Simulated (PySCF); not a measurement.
trichloro(chlorosilyl)silane (Cl4H2Si2), SMILES Cl[SiH2][Si](Cl)(Cl)Cl. Atoms are numbered in the order given.

```xyz
8

Si     1.2132     1.3540     0.0000
Cl    -0.1834     2.8758     0.0000
Si     0.0066    -0.6177     0.0000
Cl    -1.1782    -0.7189     1.6647
Cl    -1.1782    -0.7189    -1.6647
Cl     1.2938    -2.2142     0.0000
H      2.0525     1.4443     1.2218
H      2.0525     1.4443    -1.2218
```

Coordinates come from a ωB97X-D3(BJ)/def2-SVP optimisation. Other conformers were not sampled.

Computed with PBE/def2-TZVP (PySCF).

ESP charges are fitted to the potential on shells at 1.4 to 2.0 van der Waals radii. Atomic charges (e):

```csv
atom,meta-Löwdin,ESP fit,IAO,Löwdin,Mulliken
Si1,0.40,0.07,0.48,-0.16,0.21
Cl2,-0.26,-0.08,-0.29,0.24,-0.20
Si3,0.71,-0.05,0.79,-0.90,0.48
Cl4,-0.24,-0.01,-0.27,0.29,-0.16
Cl5,-0.24,-0.01,-0.27,0.29,-0.16
Cl6,-0.25,-0.01,-0.27,0.28,-0.17
H7,-0.06,0.04,-0.09,-0.02,0.01
H8,-0.06,0.04,-0.09,-0.02,0.01
```

Computed Mayer and Wiberg (Löwdin basis) orders of the bonds:
```
bond     Mayer  Wiberg
-------  -----  ------
Si1–Cl2   1.18    1.86
Si1–Si3   0.89    1.09
Si3–Cl4   1.21    1.89
Si3–Cl5   1.21    1.89
Si3–Cl6   1.20    1.88
Si1–H7    0.91    0.93
Si1–H8    0.91    0.93
```
